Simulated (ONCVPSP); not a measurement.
## beryllium (Be): ONCV pseudisation with LDA (Perdew-Wang 92), scalar-relativistic reference atom.

Input for ONCVPSP 4.0.1:

```
# ATOM AND REFERENCE CONFIGURATION
# atsym  z   nc   nv     iexc    psfile
  Be 4.00    1    1  -001012      upf
#
#   n    l    f
    1    0    2.00
    2    0    2.00
#
# PSEUDOPOTENTIAL AND OPTIMIZATION
# lmax
    2
#
#   l,   rc,      ep,       ncon, nbas, qcut
    0    2.00    0.00    5    9    3.00
    1    1.60    0.07    3    7    5.00
    2    1.75    0.39    3    7    4.60
#
# LOCAL POTENTIAL
# lloc, lpopt,  rc(5),   dvloc0
    4    5    1.50    0.00
#
# VANDERBILT-KLEINMAN-BYLANDER PROJECTORs
# l, nproj, debl
    0    2    3.60
    1    2    1.70
    2    3    3.70
#
# MODEL CORE CHARGE
# icmod, fcfact, rcfact
    1    0.50    0.00
#
# LOG DERIVATIVE ANALYSIS
# epsh1, epsh2, depsh
   -2.00    5.00    0.02
#
# OUTPUT GRID
# rlmax, drl
    6.00    0.01
#
# TEST CONFIGURATIONS
# ncnf
    4
# nvcnf
#   n    l    f
    1
    2    0    1.00
#
    1
    2    0    1.50
#
    2
    2    0    1.00
    2    1    1.00
#
    2
    2    0    0.00
    2    1    2.00
#
```

Command:

```bash
oncvpsp.x < Be.dat > Be.out
```

Resulting log (shortened: citation, most of the input echo, consistency checks and plot data are left out):

```
ONCVPSP  (Optimized Norm-Conservinng Vanderbilt PSeudopotential)
scalar-relativistic version 4.0.1

#   n    l    f        energy (Ha)
    1    0    2.00    -3.8567191E+00
    2    0    2.00    -2.0580353E-01

Reference configufation results
  iterations    22
  all-electron total energy (Ha)   -1.44493013D+01

Begin loop to  construct optimized pseudo wave functions
and semi-local pseudopoentials for all angular momenta

   Wellstate for l =  0  n =  5
     eigenvalue =   3.3942
     asymptotic potential =   3.8942
     half-point radius =  4.0443

Calculating optimized projector #   1

 for l=   0

    Fraction of norm inside rc  0.334014
    Optimizing pswf for qcut=   3.01 a_B^-1,  ecut=   4.52 Ha
    Residual kinetic energy error=  1.96D-03 Ha

    Energy error per electron        Cutoff
         Ha          eV             Ha
         0.01000     0.27211        2.13
         0.00100     0.02721        5.77
         0.00010     0.00272       43.38
         0.00001     0.00027       54.99

Calculating optimized projector #   2

 for l=   0

    Fraction of norm inside rc  0.129692
    Optimizing pswf for qcut=   3.01 a_B^-1,  ecut=   4.52 Ha
    Residual kinetic energy error=  1.08D-01 Ha

    Energy error per electron        Cutoff
         Ha          eV             Ha
         0.01000     0.27211        9.35
         0.00100     0.02721       51.02
         0.00010     0.00272       68.38
         0.00001     0.00027       76.61

WARNING wellstate: moderately localized bound state found for n= 2 l=  1
WARNING scattering state with energy  0.05000000
WARNING will be used for the first projector

   Wellstate for l =  1  n =  2
     eigenvalue =   0.0500
     asymptotic potential =   0.5500
     half-point radius =  3.0408

   Wellstate for l =  1  n =  4
     eigenvalue =   1.7500
     asymptotic potential =   2.2500
     half-point radius =  4.1011

Calculating optimized projector #   1

 for l=   1

    Fraction of norm inside rc  0.349201
    Optimizing pswf for qcut=   5.00 a_B^-1,  ecut=  12.50 Ha
    Residual kinetic energy error=  3.03D-04 Ha

    Energy error per electron        Cutoff
         Ha          eV             Ha
         0.01000     0.27211        6.75
         0.00100     0.02721       10.56
         0.00010     0.00272       23.31
         0.00001     0.00027       67.45

Calculating optimized projector #   2

 for l=   1

    Fraction of norm inside rc  0.138549
    Optimizing pswf for qcut=   5.00 a_B^-1,  ecut=  12.50 Ha
    Residual kinetic energy error=  2.10D-03 Ha

    Energy error per electron        Cutoff
         Ha          eV             Ha
         0.01000     0.27211        9.56
         0.00100     0.02721       13.85
         0.00010     0.00272       30.45
         0.00001     0.00027       74.06

   Wellstate for l =  2  n =  3
     eigenvalue =   0.3900
     asymptotic potential =   0.8900
     half-point radius =  4.8632

   Wellstate for l =  2  n =  5
     eigenvalue =   4.0900
     asymptotic potential =   4.5900
     half-point radius =  3.2487

   Wellstate for l =  2  n =  6
     eigenvalue =   7.7900
     asymptotic potential =   8.2900
     half-point radius =  2.9703

Calculating optimized projector #   1

 for l=   2

    Fraction of norm inside rc  0.042799
    Optimizing pswf for qcut=   4.59 a_B^-1,  ecut=  10.55 Ha
    Residual kinetic energy error=  1.21D-05 Ha

    Energy error per electron        Cutoff
         Ha          eV             Ha
         0.01000     0.27211        1.85
         0.00100     0.02721        4.09
         0.00010     0.00272        7.35
         0.00001     0.00027       11.12

Calculating optimized projector #   2

 for l=   2

    Fraction of norm inside rc  0.163695
    Optimizing pswf for qcut=   4.59 a_B^-1,  ecut=  10.55 Ha
    Residual kinetic energy error=  3.08D-03 Ha

    Energy error per electron        Cutoff
         Ha          eV             Ha
         0.01000     0.27211        9.09
         0.00100     0.02721       15.17
         0.00010     0.00272       46.42
         0.00001     0.00027       79.48

Calculating optimized projector #   3

 for l=   2

    Fraction of norm inside rc  0.147719
    Optimizing pswf for qcut=   4.59 a_B^-1,  ecut=  10.55 Ha
    Residual kinetic energy error=  3.53D-01 Ha

    Energy error per electron        Cutoff
         Ha          eV             Ha
         0.01000     0.27211       14.10
         0.00100     0.02721       17.77
         0.00010     0.00272       54.17
         0.00001     0.00027      111.88

Construct Vanderbilt / Kleinmman-Bylander projectors

B matrix Hermiticity error, ll=   0
   1   2    4.5077E-05

  Orthonormal projector coefficients  4.5089E+00  1.0678E+00

B matrix Hermiticity error, ll=   1
   1   2   -3.8239E-05

  Orthonormal projector coefficients -2.0259E+00 -7.0729E-01

B matrix Hermiticity error, ll=   2
   1   2   -3.6456E-05
   1   3   -1.8941E-05
   2   3    1.0922E-04

  Orthonormal projector coefficients -3.4939E+00 -9.4261E-01 -2.5327E-01

Model core correction analysis
  based on d2Exc/dn_idn_j

d2excae - all-electron derivatives

   -1.872491D-02

d2excps - pseudofunction derivatives with no core correction

   -2.138786D-02

rms 2nd derivative error    2.662955E-03

Polynomial model core charge

d2excps - pseudofunction derivatives with core correction

   -1.874692D-02

rms 2nd derivative error    2.201059E-05

Pseudoatom total energy   -1.002309

Diagnostic tests using Vanderbilt-Kleinman-Bylander pseudopotentials
  1 or more projectors used as specified by nproj input data

   l    rcore       rmatch      e in        delta e   norm test  slope test

   0   2.0072055   2.0681486  -0.2058035  -0.0000006   1.0000046   1.0000751
   0   2.0072055   2.0681486   3.3941965   0.0000523   1.0000698   1.0000698

   1   1.6086685   1.6575111   0.0500000  -0.0000903   1.0000027   1.0000027
   1   1.6086685   1.6575111   1.7500000  -0.0000000   1.0000839   1.0000839

   2   1.7596904   1.8131184   0.3900000  -0.0000514   1.0000321   1.0000321
   2   1.7596904   1.8131184   4.0900000  -0.0000131   1.0001515   1.0001515
   2   1.7596904   1.8131184   7.7900000  -0.0000623   1.0003391   1.0003391

 Testing for bound ghosts
   n   l    E NL Schr. Eq   E Basis Diag.   E Cutoff

   1   0       -0.205804       -0.196824     86.11

   2   1       -0.077190       -0.019219     85.25

 Testing for highly-localized positive-energy ghosts
       l    <radius>/rc     E Basis Diag.   E Cutoff

Test configuration 0

   n   l     f        eae           eps        diff
   1   0  2.0000   -3.85671908
   2   0  2.0000   -0.20580353   -0.20580415   -6.23D-07

    Total energies and differences
      AE_ref= -1.44493013D+01  AE_tst= -1.44493013D+01  dif=  0.00D+00
      PS_ref= -1.00230941D+00  PS_tst= -1.00230941D+00  dif= -2.22D-16
      PSP excitation error=  2.22D-16

Test configuration 1

   n   l     f        eae           eps        diff
   1   0  2.0000   -4.27849389
   2   0  1.0000   -0.50128149   -0.50096894    3.13D-04

    Total energies and differences
      AE_ref= -1.44493013D+01  AE_tst= -1.40997026D+01  dif=  3.50D-01
      PS_ref= -1.00230941D+00  PS_tst= -6.52831150D-01  dif=  3.49D-01
      PSP excitation error=  1.20D-04

Test configuration 2

   n   l     f        eae           eps        diff
   1   0  2.0000   -4.05262691
   2   0  1.5000   -0.34761241   -0.34750674    1.06D-04

    Total energies and differences
      AE_ref= -1.44493013D+01  AE_tst= -1.43115522D+01  dif=  1.38D-01
      PS_ref= -1.00230941D+00  PS_tst= -8.64581210D-01  dif=  1.38D-01
      PSP excitation error=  2.09D-05

Test configuration 3

   n   l     f        eae           eps        diff
   1   0  2.0000   -3.90463869
   2   0  1.0000   -0.22548965   -0.22537633    1.13D-04
   2   1  1.0000   -0.09554447   -0.09561498   -7.05D-05

    Total energies and differences
      AE_ref= -1.44493013D+01  AE_tst= -1.43200155D+01  dif=  1.29D-01
      PS_ref= -1.00230941D+00  PS_tst= -8.73118953D-01  dif=  1.29D-01
      PSP excitation error=  9.53D-05

Test configuration 4

   n   l     f        eae           eps        diff
   1   0  2.0000   -3.94494350
   2   1  2.0000   -0.10967263   -0.10973861   -6.60D-05

    Total energies and differences
      AE_ref= -1.44493013D+01  AE_tst= -1.41895236D+01  dif=  2.60D-01
      PS_ref= -1.00230941D+00  PS_tst= -7.42909980D-01  dif=  2.59D-01
      PSP excitation error=  3.78D-04
```

The run took about 2.3 s on one core of a shared server CPU.
